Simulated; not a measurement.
Exchange energies: the exact (Fock) value of the Kohn-Sham orbitals and density-functional approximations, as 100 (|E| - |E exact|)/|E exact|, negative where the magnitude is too small. Species: H 1s1; Ge3+ [Ar] 3d10 4s1; Ba52+ [He] 2s2; La28+ [Ar] 3d10 4s1. All-electron calculation, non-relativistic Kohn-Sham, r2SCAN, spin-polarised, spherical densities, point nucleus; meta-GGA in the generalised Kohn-Sham scheme. Program: a radial shooting solver on a logarithmic mesh with Libxc functionals. Every spin shell is full or empty, so the densities are truly spherical. Functionals are evaluated on that one density, not self-consistently.

exact (hartree): H -0.310339; Ge3+ -76.6647; Ba52+ -45.2803; La28+ -163.657
LDA: H -14.12; Ge3+ -5.74; Ba52+ -12.38; La28+ -5.40
PBE: H -1.86; Ge3+ -0.31; Ba52+ -0.89; La28+ -0.61
PBEsol: H -6.16; Ge3+ -2.53; Ba52+ -5.09; La28+ -2.56
RPBE: H -0.17; Ge3+ -0.01; Ba52+ +0.56; La28+ -0.33
PW86: H -0.09; Ge3+ +0.22; Ba52+ +0.75; La28+ -0.33
OPTX: H -0.43; Ge3+ +0.91; Ba52+ 0.00; La28+ +1.08
WC: H -3.84; Ge3+ -0.92; Ba52+ -2.87; La28+ -1.12
AM05: H -10.91; Ge3+ -5.21; Ba52+ -9.80; La28+ -4.92
B86b: H -0.91; Ge3+ +0.19; Ba52+ -0.04; La28+ -0.16
G96: H -0.24; Ge3+ +0.43; Ba52+ -0.02; La28+ +0.22
EV93: H +4.01; Ge3+ +0.28; Ba52+ +4.32; La28+ -0.17
revTPSS: H +0.10; Ge3+ -0.66; Ba52+ +0.34; La28+ -1.05
TASK: H +0.12; Ge3+ -2.44; Ba52+ -3.51; La28+ -2.15
MVS: H +0.13; Ge3+ +0.11; Ba52+ -0.81; La28+ -0.07

Timing: 4 timed runs behind this took 0.05 to 0.15 s of wall time each, on one thread (processor not recorded).
